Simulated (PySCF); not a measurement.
PySCF 2.14 output of an unrestricted r2SCAN calculation on a single atom or ion in aug-cc-pVDZ-X2C (9s8p6d1f, 70 functions), with the spin-free X2C one-electron Hamiltonian (Gaussian nucleus):

```
SCF conv_tol = 1e-09
number electrons alpha = 44  beta = 43
    J. W. Furness, A. D. Kaplan, J. Ning, J. P. Perdew, and J. Sun.,  J. Phys. Chem. Lett. 11, 8208-8215 (2020)
    J. W. Furness, A. D. Kaplan, J. Ning, J. P. Perdew, and J. Sun.,  J. Phys. Chem. Lett. 11, 9248-9248 (2020)
    J. W. Furness, A. D. Kaplan, J. Ning, J. P. Perdew, and J. Sun.,  J. Phys. Chem. Lett. 11, 8208-8215 (2020)
    J. W. Furness, A. D. Kaplan, J. Ning, J. P. Perdew, and J. Sun.,  J. Phys. Chem. Lett. 11, 9248-9248 (2020)
cycle= 1 E= -24978.3642431668  delta_E= -0.00109  |g|= 0.00309  |ddm|= 1.34
cycle= 2 E= -24978.3642678928  delta_E= -2.47e-05  |g|= 0.000568  |ddm|= 0.193
cycle= 3 E= -24978.364269031  delta_E= -1.14e-06  |g|= 0.00013  |ddm|= 0.0602
cycle= 4 E= -24978.3642690634  delta_E= -3.25e-08  |g|= 5.08e-06  |ddm|= 0.00922
cycle= 5 E= -24978.3642690635  delta_E= -7.64e-11  |g|= 1.73e-07  |ddm|= 0.000559
converged SCF energy = -24978.3642690635  <S^2> = 0.7510003  2S+1 = 2.0010001
```

The run itself started from symmetry-adapted Hartree-Fock orbitals and held the occupation by maximum overlap, on a logarithmic radial grid, so the iterations belong to that start.

Task: Which element, charge and spin multiplicity is this?

Result: Ra⁺ (radium, charge +1), multiplicity 2; the state was [Rn] 7s1, 2S determinant.

Spin-orbit coupling, which splits the p, d and f shells strongly at this Z, is absent.
